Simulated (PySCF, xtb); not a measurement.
Ga(H)2(NMe2) (C2H8GaN), SMILES C[N](C)[GaH2].

GFN2-xTB run with xtb at its own geometry gives an orbital gap of 3.66 eV and a dipole moment of 0.85 D.

Geometry optimised at ωB97X-D3(BJ)/def2-SVP. The structure was generated by enumeration; whether it is a known compound was not checked.

### Question
What does PBE/def2-TZVP run with PySCF give? (An estimate is asked for; the answer gives what the named calculation found.)

### Answer
gap 3.64 eV (levels -5.21 and -1.57 eV), dipole 1.02 D.
